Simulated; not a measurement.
Someone proposes this structure and relaxes it. Ga3O2, start arrangement: square pyramid, atoms in the order O-O-Ga-Ga-Ga.

```xyz
5

O      1.3876     0.0000    -0.2787
O      0.0000     1.3876    -0.2787
Ga    -1.3876     0.0000    -0.2787
Ga     0.0000    -1.3876    -0.2787
Ga     0.0000     0.0000     1.1146
```
Charge 0, spin multiplicity 2.

Q: Where does a relaxation with PBE-D3(BJ)/def2-TZVP, unrestricted as run take it?

A: After 23 energy evaluations the energy has fallen by 10.36 eV and the atoms rearrange to a network that is a bent chain Ga–O–Ga–O–Ga. Against the start: No longer counted as bonds: Ga3–Ga4 (1.96 → 6.01 Å), Ga3–Ga5 (1.97 → 3.62 Å), Ga4–Ga5 (1.97 → 3.62 Å). The end point (C2v): very flat minimum (lowest mode 15 cm⁻¹; its symmetry is not resolved).

Final geometry:
```xyz
5

O      1.2369    -0.9797     0.1717
O     -0.9811     1.2378     0.1867
Ga    -2.5533     1.6964    -0.5822
Ga     1.7022    -2.5468    -0.6037
Ga     0.5954     0.5923     0.8273
```

At the end point <S²> = 0.75. The multiplicity was held at 2; other spin states were not compared, and one may lie lower. Bonds are judged by distance (1.2 times the sum of covalent radii, 1.32 for bridging hydrogen, 1.5 where pieces are held stiffly; atoms across a flat four-ring of two O, N, S or halogen bridges, and doubly bridged s-block atoms, are not joined).
